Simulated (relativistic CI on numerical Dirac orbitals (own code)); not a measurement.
**Rn13+: computed level list**

Method of calculation: Dirac-Coulomb-Breit CI, KLI orbitals optimised for each configuration, model QED, unscaled Slater integrals (own radial code, finite nucleus).

Configurations in the expansion (outside the closed core [Kr] 4d10 4f14): 5s²5p⁶5d⁵, 5s²5p⁶5d⁴5f, 5s²5p⁵5d⁶, 5s²5p⁶5d⁴6s, 5s²5p⁶5d⁴6p, 5s²5p⁶5d⁴5g, 5s5p⁶5d⁶, 5s²5p⁶5d³6s6p, 5s²5p⁵5d⁵5f, 5s²5p⁶5d³5f6s, 5s²5p⁶5d⁴6d, 5s²5p⁶5d⁴7s, 5s²5p⁵5d⁵5g, 5s²5p⁵5d⁵6s, 5s²5p⁶5d⁴7p, 5s²5p⁶5d⁴8p, 5s²5p⁶5d³6s², 5s²5p⁶5d²5f6s², 5s²5p⁶5d²6s²6p, 5s²5p⁶5d²5g6s², 5s²5p⁶5d³6p², 5s²5p⁶5d²5f6p², 5s²5p⁶5d²6s6p², 5s²5p⁶5d²6p³, 5s²5p⁶5d²5g6p², 5p⁶5d⁷, 5p⁵5d⁸. Double excitations out of closed p, d and f shells are left out; levels of such configurations are missing from the list, as are those of other unlisted configurations, and high levels can miss mixing partners. These lack a partner that the ground configuration has and come out too high: 5s²5p⁵5d⁵5f, 5s²5p⁵5d⁵5g, 5s²5p⁵5d⁵6s.

The lowest level is 5s²5p⁶5d⁵ ⁶S5/2, with 41 % of that term; Hund's rules for 5s²5p⁶5d⁵ give ⁶S with J = 5/2, in agreement.

| No. | Configuration | Term | J | E (cm⁻¹) | % | Landé g | jj configuration (%) |
| --- | --- | --- | --- | --- | --- | --- | --- |
| 1 | 5s²5p⁶5d⁵ | ⁶S | 5/2 | 0 | 41 | 1.628 | 5d5/2 (66) |
| 2 | 5s²5p⁶5d⁵ | ⁶S | 5/2 | 29027 | 30 | 1.201 | 5d3/2^3 5d5/2^2 (57) |
| 3 | 5s²5p⁶5d⁵ | ⁴G | 7/2 | 47168 | 44 | 1.141 | 5d3/2^3 5d5/2^2 (95) |
| 4 | 5s²5p⁶5d⁵ | ⁴D | 3/2 | 49818 | 45 | 1.255 | 5d3/2^3 5d5/2^2 (94) |
| 5 | 5s²5p⁶5d⁵ | ⁴G | 11/2 | 49990 | 48 | 1.148 | 5d3/2^3 5d5/2^2 (92) |
| 6 | 5s²5p⁶5d⁵ | ⁴G | 9/2 | 55254 | 52 | 1.155 | 5d3/2^3 5d5/2^2 (83) |
| 7 | 5s²5p⁶5d⁵ | ⁴D | 5/2 | 57593 | 38 | 1.135 | 5d3/2^3 5d5/2^2 (68) |
| 8 | 5s²5p⁶5d⁵ | ⁴P | 1/2 | 61773 | 52 | 1.753 | 5d3/2^3 5d5/2^2 (74) |
| 9 | 5s²5p⁶5d⁵ | ²F | 7/2 | 68509 | 31 | 1.128 | 5d3/2^3 5d5/2^2 (84) |
| 10 | 5s²5p⁶5d⁵ | ²D | 5/2 | 76835 | 37 | 1.219 | 5d3/2^2 5d5/2^3 (59) |
| 11 | 5s²5p⁶5d⁵ | ⁴D | 7/2 | 83797 | 47 | 1.211 | 5d3/2^2 5d5/2^3 (88) |
| 12 | 5s²5p⁶5d⁵ | ²I | 11/2 | 84940 | 57 | 1.065 | 5d3/2^2 5d5/2^3 (94) |
| 13 | 5s²5p⁶5d⁵ | ²D | 3/2 | 86267 | 50 | 0.801 | 5d3/2^3 5d5/2^2 (59) |
| 14 | 5s²5p⁶5d⁵ | ²G | 9/2 | 89451 | 44 | 1.146 | 5d3/2^2 5d5/2^3 (83) |
| 15 | 5s²5p⁶5d⁵ | ⁴D | 1/2 | 91847 | 69 | 0.715 | 5d3/2^2 5d5/2^3 (91) |
| 16 | 5s²5p⁶5d⁵ | ²I | 13/2 | 93230 | 99 | 1.076 | 5d3/2^2 5d5/2^3 (99) |
| 17 | 5s²5p⁶5d⁵ | ⁴P | 3/2 | 96917 | 52 | 1.198 | 5d3/2^2 5d5/2^3 (91) |
| 18 | 5s²5p⁶5d⁵ | ²F | 5/2 | 98689 | 42 | 1.011 | 5d3/2^2 5d5/2^3 (87) |
| 19 | 5s²5p⁶5d⁵ | ²H | 9/2 | 108600 | 51 | 1.112 | 5d3/2^2 5d5/2^3 (98) |
| 20 | 5s²5p⁶5d⁵ | ²G | 7/2 | 110236 | 60 | 0.993 | 5d3/2^2 5d5/2^3 (97) |
| 21 | 5s²5p⁶5d⁵ | ⁴F | 5/2 | 113797 | 57 | 1.038 | 5d3/2^2 5d5/2^3 (91) |
| 22 | 5s²5p⁶5d⁵ | ²D | 3/2 | 118218 | 83 | 0.810 | 5d3/2^2 5d5/2^3 (60) |
| 23 | 5s²5p⁶5d⁵ | ²F | 7/2 | 123866 | 47 | 1.064 | 5d3/2^2 5d5/2^3 (83) |
| 24 | 5s²5p⁶5d⁵ | ²S | 1/2 | 124079 | 50 | 1.884 | 5d3/2^2 5d5/2^3 (58) |
| 25 | 5s²5p⁶5d⁵ | ⁴P | 5/2 | 128891 | 35 | 1.232 | 5d3/2 5d5/2^4 (83) |
| 26 | 5s²5p⁶5d⁵ | ²G | 9/2 | 134055 | 60 | 1.104 | 5d3/2^2 5d5/2^3 (77) |
| 27 | 5s²5p⁶5d⁵ | ⁴F | 7/2 | 141292 | 35 | 1.198 | 5d3/2 5d5/2^4 (95) |
| 28 | 5s²5p⁶5d⁵ | ²H | 11/2 | 144635 | 62 | 1.071 | 5d3/2 5d5/2^4 (96) |
| 29 | 5s²5p⁶5d⁵ | ²D | 3/2 | 148937 | 54 | 0.894 | 5d3/2 5d5/2^4 (81) |
| 30 | 5s²5p⁶5d⁵ | ²D | 5/2 | 156770 | 65 | 1.134 | 5d3/2 5d5/2^4 (61) |
| 31 | 5s²5p⁶5d⁵ | ²G | 9/2 | 158558 | 76 | 1.114 | 5d3/2 5d5/2^4 (74) |
| 32 | 5s²5p⁶5d⁵ | ²P | 3/2 | 162252 | 79 | 1.223 | 5d3/2^2 5d5/2^3 (84) |
| 33 | 5s²5p⁶5d⁵ | ²D | 5/2 | 165045 | 60 | 1.109 | 5d3/2^2 5d5/2^3 (42) |
| 34 | 5s²5p⁶5d⁵ | ²G | 7/2 | 168546 | 67 | 0.972 | 5d3/2 5d5/2^4 (87) |
| 35 | 5s²5p⁶5d⁵ | ²P | 1/2 | 186050 | 73 | 0.980 | 5d3/2 5d5/2^4 (72) |
| 36 | 5s²5p⁶5d⁵ | ²D | 5/2 | 208966 | 69 | 1.171 | 5d5/2^5 (65) |
| 37 | 5s²5p⁶5d⁵ | ²D | 3/2 | 209700 | 78 | 0.877 | 5d3/2 5d5/2^4 (86) |
| 38 | 5s²5p⁶5d⁴6s | ⁴P | 1/2 | 491217 | 41 | 2.567 | 5d3/2^4 6s (87) |
| 39 | 5s²5p⁶5d⁴6s | ⁶D | 3/2 | 517872 | 69 | 1.787 | 5d3/2^3 5d5/2 6s (89) |
| 40 | 5s²5p⁶5d⁴6s | ⁴D | 1/2 | 531105 | 42 | 1.048 | 5d3/2^3 5d5/2 6s (85) |
| 41 | 5s²5p⁶5d⁴6s | ⁶D | 5/2 | 532886 | 72 | 1.550 | 5d3/2^3 5d5/2 6s (60) |
| 42 | 5s²5p⁶5d⁴6s | ⁶D | 7/2 | 539809 | 49 | 1.364 | 5d3/2^3 5d5/2 6s (69) |
| 43 | 5s²5p⁶5d⁴6s | ⁴F | 9/2 | 540757 | 34 | 1.294 | 5d3/2^3 5d5/2 6s (84) |
| 44 | 5s²5p⁶5d⁴6s | ⁴D | 3/2 | 548199 | 55 | 1.081 | 5d3/2^3 5d5/2 6s (80) |
| 45 | 5s²5p⁶5d⁴6s | ⁴H | 7/2 | 549243 | 30 | 1.005 | 5d3/2^3 5d5/2 6s (87) |
| 46 | 5s²5p⁶5d⁴6s | ⁴D | 5/2 | 554919 | 31 | 1.013 | 5d3/2^3 5d5/2 6s (82) |
| 47 | 5s²5p⁶5d⁴6s | ⁶D | 1/2 | 569592 | 33 | 2.199 | 5d3/2^2 5d5/2^2 6s (86) |
| 48 | 5s²5p⁶5d⁴6s | ⁶D | 9/2 | 569959 | 38 | 1.221 | 5d3/2^2 5d5/2^2 6s (80) |
| 49 | 5s²5p⁶5d⁴6s | ²D | 5/2 | 575457 | 25 | 1.242 | 5d3/2^2 5d5/2^2 6s (60) |
| 50 | 5s²5p⁶5d⁴6s | ⁴G | 7/2 | 575594 | 27 | 1.184 | 5d3/2^2 5d5/2^2 6s (60) |
| 51 | 5s²5p⁶5d⁴6s | ⁴F | 3/2 | 579026 | 41 | 0.868 | 5d3/2^2 5d5/2^2 6s (82) |
| 52 | 5s²5p⁶5d⁴6s | ⁴D | 7/2 | 581013 | 35 | 1.074 | 5d3/2^2 5d5/2^2 6s (95) |
| 53 | 5s²5p⁶5d⁴6s | ⁴H | 11/2 | 581787 | 65 | 1.164 | 5d3/2^2 5d5/2^2 6s (99) |
| 54 | 5s²5p⁶5d⁴6s | ⁴D | 5/2 | 582692 | 46 | 1.014 | 5d3/2^2 5d5/2^2 6s (90) |
| 55 | 5s²5p⁶5d⁴6s | ⁴P | 3/2 | 586992 | 51 | 1.500 | 5d3/2^2 5d5/2^2 6s (87) |
| 56 | 5s²5p⁶5d⁴6s | ⁴H | 13/2 | 587890 | 62 | 1.172 | 5d3/2^2 5d5/2^2 6s (95) |
| 57 | 5s²5p⁶5d⁴6s | ²H | 9/2 | 589781 | 39 | 1.017 | 5d3/2^2 5d5/2^2 6s (93) |
| 58 | 5s²5p⁶5d⁴6s | ⁴D | 1/2 | 592859 | 56 | 0.509 | 5d3/2^2 5d5/2^2 6s (93) |
| 59 | 5s²5p⁶5d⁴6s | ⁴F | 5/2 | 595124 | 36 | 1.251 | 5d3/2^2 5d5/2^2 6s (89) |
| 60 | 5s²5p⁶5d⁴6s | ²I | 11/2 | 596027 | 48 | 1.021 | 5d3/2^2 5d5/2^2 6s (99) |
| 61 | 5s²5p⁶5d⁴6s | ⁴G | 9/2 | 596838 | 46 | 1.134 | 5d3/2^2 5d5/2^2 6s (91) |
| 62 | 5s²5p⁶5d⁴6s | ⁴D | 7/2 | 596861 | 37 | 1.245 | 5d3/2^2 5d5/2^2 6s (86) |
| 63 | 5s²5p⁶5d⁴6s | ²G | 7/2 | 600372 | 62 | 0.970 | 5d3/2^2 5d5/2^2 6s (92) |
| 64 | 5s²5p⁶5d⁴6s | ²P | 3/2 | 603109 | 27 | 0.984 | 5d3/2^2 5d5/2^2 6s (81) |
| 65 | 5s²5p⁶5d⁴6s | ²F | 5/2 | 605152 | 41 | 1.077 | 5d3/2^2 5d5/2^2 6s (87) |
| 66 | 5s²5p⁶5d⁴6s | ⁴F | 9/2 | 611854 | 50 | 1.274 | 5d3/2^2 5d5/2^2 6s (47) |
| 67 | 5s²5p⁶5d⁴6s | ⁴P | 5/2 | 616460 | 35 | 1.255 | 5d3/2^2 5d5/2^2 6s (78) |
| 68 | 5s²5p⁶5d⁴6s | ⁴F | 3/2 | 617467 | 42 | 0.764 | 5d3/2^2 5d5/2^2 6s (85) |
| 69 | 5s²5p⁶5d⁴6s | ⁴F | 7/2 | 619863 | 30 | 1.214 | 5d3/2 5d5/2^3 6s (69) |
| 70 | 5s²5p⁶5d⁴6s | ²F | 7/2 | 626858 | 29 | 1.161 | 5d3/2 5d5/2^3 6s (81) |

Energies count from the lowest computed level. Filled j subshells are mostly left out of the jj labels.

The mean weight of the leading LS term, summed over parents, in these 70 levels is 50 %, and that of the leading jj configuration (from the same eigenvectors) 81 %, so jj coupling describes them better and the LS labels are nominal.

At this charge energies of transitions that change n are usually good to better than 1 %, and those within a shell (Δn = 0) to a few per cent. Terms inside the open d or f shell come out 10 to 20 % too wide with unscaled integrals. Levels and lines within the n = 5 or 6 shells can be off by up to 10 % or somewhat more, and those that change n by about 2 %, since core polarisation is missing.

LS names give the leading component of a level, which can be under half, so a name can repeat, a term be missing and a line seem to break the LS rules.

Time and hardware: the run behind this needed 19 s (wall time) on one thread of AMD EPYC 7R43 (Zen 3). The host was shared with other jobs, which can slow a run.
